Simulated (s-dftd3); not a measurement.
C$_{5}$H$_{15}$SSi$_{2}$, charge +1, singlet, at a GFN2-xTB geometry (a state made from the parent by changing its charge); D3(bjm) for blyp (s-dftd3).

Here is a job for s-dftd3.
```
$ s-dftd3 mol.xyz --bjm blyp --json dftd3.json --noedisp --grad

# file mol.xyz
23

C      1.85306372     2.04858704    -0.15188527
Si     1.93452266     0.18613151     0.13532431
C      3.64552364    -0.55117050     0.37981214
S      0.34185091    -1.10584780     0.18837470
Si    -1.79152000    -0.07961874    -0.13477463
C     -1.57360711     0.82085730    -1.79214719
C     -2.84966398    -1.64538971    -0.16182313
C     -1.94541281     1.01935423     1.40518948
H      0.86941540     2.46308422     0.05697821
H      2.57346791     2.57042461     0.47629772
H      2.09902086     2.28861105    -1.18517101
H      4.30855435    -0.28987968    -0.44350969
H      4.10376620    -0.18207332     1.29601523
H      3.60216298    -1.63676197     0.44441097
H     -1.17590050     0.15670398    -2.55583275
H     -0.91455255     1.68281394    -1.72558414
H     -2.53434163     1.18049477    -2.14964821
H     -2.74496372    -2.21023455     0.76210557
H     -3.90357982    -1.41055740    -0.28521230
H     -2.56258832    -2.30447170    -0.97845242
H     -2.94907270     1.42908609     1.47516106
H     -1.76610770     0.45127496     2.31498732
H     -1.25635316     1.86044125     1.40088767
```

**Question.** Write the output that s-dftd3 gives for this input, abridged.

**Answer.** 
```
-----------------------------------
 s i m p l e   D F T - D 3  v1.4.0
-----------------------------------

Rational (Becke-Johnson) damping: blyp-D3(BJ)
---------------------
  s6         1.0000
  s8         1.8750
  s9         0.0000
  a1         0.4485
  a2         3.6107
 alp        14.0000
--------------------

Dispersion energy:      -6.5251347880099E-02 Eh

Gradient norm:           5.2251391478292E-03 Eh/a0
--------------------------------------------------
     #    Z           dE/dx      dE/dy      dE/dz
--------------------------------------------------
     1    6 C     5.822E-04  1.049E-03 -7.334E-05
     2   14 Si    1.961E-03 -4.203E-04  2.540E-04
     3    6 C     8.394E-04 -3.469E-04  1.171E-04
     4   16 S     1.081E-03 -2.075E-03  3.891E-04
     5   14 Si   -1.214E-03 -4.655E-04 -4.567E-05
     6    6 C    -5.955E-04  6.274E-04 -1.381E-03
     7    6 C    -9.748E-04 -9.624E-04 -5.273E-05
     8    6 C    -7.736E-04  7.955E-04  1.137E-03
     9    1 H     4.083E-04  7.593E-04  2.975E-05
    10    1 H     8.185E-05  4.785E-04  5.330E-05
    11    1 H     1.818E-04  4.214E-04 -2.117E-04
    12    1 H     4.272E-04 -1.502E-04 -9.277E-05
    13    1 H     3.875E-04 -1.153E-04  2.084E-04
    14    1 H     4.571E-04 -2.591E-04  5.660E-05
    15    1 H    -1.239E-04  1.812E-04 -7.310E-04
    16    1 H    -3.814E-04  4.288E-04 -7.414E-04
    17    1 H    -1.700E-04  2.799E-04 -4.452E-04
    18    1 H    -4.363E-04 -5.121E-04  1.235E-04
    19    1 H    -4.419E-04 -3.053E-04 -3.126E-05
    20    1 H    -4.032E-04 -5.275E-04 -1.581E-04
    21    1 H    -2.549E-04  3.312E-04  3.571E-04
    22    1 H    -2.365E-04  2.759E-04  6.408E-04
    23    1 H    -4.019E-04  5.120E-04  5.978E-04
--------------------------------------------------

Virial:
--------------------------------------------------
      component           x          y          z
--------------------------------------------------
          x       5.344E-02  2.737E-03  2.656E-03
          y       2.737E-03  3.300E-02 -1.324E-03
          z       2.656E-03 -1.324E-03  2.282E-02
--------------------------------------------------

[Info] JSON dump of results written to 'dftd3.json'
```
